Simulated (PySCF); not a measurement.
Input for PySCF:
```python
from pyscf import gto, scf, solvent

mol = gto.M(
    atom='''
C     1.20016941   -0.26169073    0.05270942
N    -0.07260113    0.19670858    0.07655208
C    -1.27688680    0.16928401   -0.10393811
H     1.82676732    0.42113304   -0.53520405
H     1.59032162   -0.32001296    1.07653627
H     1.28799541   -1.26771607   -0.39908673
H    -1.82802925   -0.67079669   -0.55090457
H    -1.90854286    1.01487293    0.18016671
''',
    basis='6-31+g*',
    charge=1,
    spin=1,
    verbose=3,
)

mf = scf.UHF(mol)
mf = mf.PCM()
mf.with_solvent.method = 'COSMO'
mf.with_solvent.eps = 2.3741
mf.kernel()
```

**Question.** What does this run give for the number of basis functions, Mulliken (on the basis functions themselves) charges in atom order, <S^2>, total energy, nuclear repulsion energy?

**Answer.** 
| Quantity | Value |
|---|---|
| number of basis functions | 64 |
| Mulliken (on the basis functions themselves) charges in atom order | C1 -0.57, N2 0.32, C3 -0.28, H4 0.29, H5 0.29, H6 0.30, H7 0.33, H8 0.32 |
| <S^2> | 0.861 |
| total energy | -132.8209 Eh |
| nuclear repulsion energy | 72.9093 Eh |

These values belong to the state on which the SCF converged, which isn't shown to be the lowest.
